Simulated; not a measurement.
Ta4+, 69 electrons, occupied as [Kr] 4d10 4f14 5s2 5p5 5d1 6p1 (not the ground configuration). All-electron calculation, scalar-relativistic Kohn-Sham, r2SCAN, spin-polarised, spherical densities, finite nucleus; open shells are filled with parallel spins first (spin-orbit coupling, left out, can overturn this in heavy ions); meta-GGA in the generalised Kohn-Sham scheme; Fermi nuclear charge, rms radius 5.3507 fm. Program: a radial shooting solver on a logarithmic mesh with Libxc functionals.

X-ray form factor f0, the Fourier transform of the density (f0(0) = 69):

sin(theta)/lambda (1/angstrom),f0 (electrons)
0.05,68.341
0.1,66.542
0.15,63.995
0.2,61.060
0.25,57.951
0.3,54.786
0.4,48.609
0.5,43.039
0.6,38.244
0.8,30.621
1,24.990
1.25,20.182
1.5,17.187
2,13.620

The calculation behind this took 0.29 s on one thread (processor not recorded).
